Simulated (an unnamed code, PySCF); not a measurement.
Si(Me)(OH)(SeH)2 (CH₆OSe₂Si), SMILES C[Si](O)([SeH])[SeH].

Coordinates come from a PBE0-D3(BJ)/def2-SVP optimisation. One conformer was computed; it need not be the lowest.

Vertical ionisation energy (IE) and electron affinity (EA) in eV. Rows of orbital energies are one-electron estimates. Where ΔSCF, EOM or ADC give a negative EA the extra electron is unbound and the value depends on the basis.

```json
[
 {"level": "−ε(HOMO), −ε(LUMO), PBE/def2-TZVP (PySCF)", "IE": "…", "EA": "…"},
 {"level": "ΔSCF, PBE0/def2-SVPD (unnamed code), final states of multiplicity 2 and 2", "IE": "8.90", "EA": "-0.78"}
]
```

Task: Complete the blanks. (An estimate is asked for; the answer gives what the named calculation found.)

Result: 
- −ε(HOMO), −ε(LUMO), PBE/def2-TZVP (PySCF), IE: 5.88
- −ε(HOMO), −ε(LUMO), PBE/def2-TZVP (PySCF), EA: 1.28

Task: What vertical singlet–triplet gap does ΔSCF give with PBE0/def2-SVPD (unnamed code)? (Estimate from the structure and the level; the computed values follow.)

Result: 4.83 eV (triplet above singlet where positive).
